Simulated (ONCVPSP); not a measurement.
**Logarithmic derivatives: samarium, ONCV**

Sm, optimised norm-conserving Vanderbilt (ONCV), made with ONCVPSP 4.0.1 (PBEsol, scalar-relativistic). Core [Kr], reference 4d10 4f6 5s2 5p6 6s1 (charge +1). Waves: 5s+6s: rc 2.05 bohr, ncon 4, nbas 7, qcut 5.5 1/bohr, 2 projectors; 5p: rc 2.15 bohr, ncon 5, nbas 9, qcut 5.6 1/bohr, 3 projectors, debl 1.4 Ha; 4d: rc 0.65 bohr, ncon 4, nbas 8, qcut 17.4 1/bohr, 2 projectors, debl 3.1 Ha; 4f: rc 1.05 bohr, ncon 4, nbas 9, qcut 14.1 1/bohr, 2 projectors, debl 0.6 Ha. Local part: polynomial inside 0.50 bohr (lpopt 5, dvloc0 0 Ha). Core correction: Teter function, fcfact 5.25, rcfact 1.7.

In the d channel the program set the typed energies aside and used -4.953, 0.250 Ha.

The phase is arctan(r·R′/R) of the radial function R(r), unwrapped; energies in Ha, scanned from -6 to 5 Ha. A pole is an energy at which the radial function vanishes at the test radius. The pseudo phase is shifted by a multiple of π to meet the all-electron one at the reference energy, and phase errors are pseudo minus all-electron; the curves can meet again beyond the range given. Levels narrower than the energy grid can be missing from the lists of poles. Where the grid stepped over a known ghost or core level, its pole and its step of π were put in at the level’s energy.

```
channel  radius (bohr)  reference energy (Ha)  poles, all-electron       poles, pseudo  unbroken range about the reference energy with phases within 0.05 rad  phase error 1 Ha above the reference energy (rad)
      s           2.08                  -0.31          -1.37, 4.91  -4.08, -1.37, 4.88                                                             above -4.0                                             +0.000
      p           2.18                  -1.08                -0.49               -0.49                                                        the whole range                                             +0.000
      d           0.66                  -4.95                 none                none                                                        the whole range                                             +0.000
      f           1.06                  -0.32                 1.55                1.55                                                        the whole range                                             -0.000
```

Note: ghosts flagged at negative energy: s at -1369.5 eV, s at -111.1 eV, p at -563.6 eV; no localised positive-energy state flagged. A true bound ghost makes a file unfit for plane-wave use.

Phases in the p channel:

| E (Ha) | all-electron | pseudo |
| --- | --- | --- |
| -5.96 | 1.399 | 1.399 |
| -5.68 | 1.393 | 1.393 |
| -5.40 | 1.386 | 1.386 |
| -5.12 | 1.378 | 1.378 |
| -4.84 | 1.370 | 1.370 |
| -4.56 | 1.359 | 1.359 |
| -4.28 | 1.348 | 1.348 |
| -4.00 | 1.334 | 1.334 |
| -3.72 | 1.317 | 1.317 |
| -3.44 | 1.296 | 1.296 |
| -3.16 | 1.269 | 1.269 |
| -2.88 | 1.233 | 1.233 |
| -2.60 | 1.182 | 1.182 |
| -2.32 | 1.100 | 1.100 |
| -2.04 | 0.949 | 0.949 |
| -1.76 | 0.595 | 0.595 |
| -1.48 | -0.305 | -0.305 |
| -1.20 | -1.084 | -1.084 |
| -0.92 | -1.379 | -1.379 |
| -0.64 | -1.520 | -1.520 |
| -0.36 | -1.609 | -1.609 |
| -0.08 | -1.679 | -1.679 |
| 0.20 | -1.744 | -1.744 |
| 0.48 | -1.818 | -1.818 |
| 0.76 | -1.915 | -1.915 |
| 1.04 | -2.065 | -2.065 |
| 1.32 | -2.342 | -2.342 |
| 1.60 | -2.912 | -2.912 |
| 1.88 | -3.659 | -3.659 |
| 2.16 | -4.097 | -4.097 |
| 2.44 | -4.308 | -4.308 |
| 2.72 | -4.425 | -4.425 |
| 3.00 | -4.498 | -4.498 |
| 3.28 | -4.550 | -4.550 |
| 3.56 | -4.588 | -4.588 |
| 3.84 | -4.618 | -4.618 |
| 4.12 | -4.643 | -4.643 |
| 4.40 | -4.664 | -4.664 |
| 4.68 | -4.683 | -4.683 |
| 4.96 | -4.700 | -4.700 |

Run time: the ONCVPSP run behind this took 11 s on one thread (processor not recorded).
